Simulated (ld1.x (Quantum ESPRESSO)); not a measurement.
# Pseudopotential generation for caesium: PAW, PBEsol, fully relativistic.

Cs, PAW, made with ld1.x (Quantum ESPRESSO) 7.5 (PBEsol, fully relativistic). Core [Kr] 4d10, reference 5s2 5p6 5d0 6s0 6p0 (charge +1). Waves: 5s (bound): rcut 2.55, rcutus 3.20 bohr; 6s (bound, empty): rcut 2.55, rcutus 3.20 bohr; 5p (bound): rcut 0.80, rcutus 0.90 bohr; 6p (bound, empty): rcut 0.80, rcutus 0.90 bohr; 5d (bound, empty): rcut 3.40, rcutus 4.25 bohr; 5d channel at 0.05 Ry: rcut 3.40, rcutus 4.25 bohr. Local part: all-electron potential smoothed inside 3.80 bohr (lloc = -1). Core correction: Bessel-smoothed model core inside 0.80 bohr. Augmentation charge: BESSEL, radius 0.80 bohr.

Open shells are filled in proportion to 2j + 1 (rel_dist='average').

All-electron outer shells of the reference configuration (PBEsol, scalar-relativistic, ld1.x):

| shell | level (eV) | outermost node (bohr) | outermost maximum (bohr) |
| --- | --- | --- | --- |
| 4d | -79.42 | 0.33 | 0.72 |
| 5s | -31.98 | 0.82 | 1.54 |
| 5p | -18.68 | 0.89 | 1.79 |
| 6s | -5.52 | 2.08 | 4.18 |
| 5d | -4.33 | 1.05 | 2.80 |
| 6p | -3.34 | 2.52 | 5.30 |

(1) Does the generator finish with these settings?

Answers

(1) No. ld1.x (Quantum ESPRESSO) 7.5 stopped with "new_paw_hamiltonian: negative rho": the spherical valence density built from the smooth waves and the augmentation charge turned negative at some radius.

Timing: the calculation behind this lasted 0.19 s of wall time on one thread (processor not recorded).
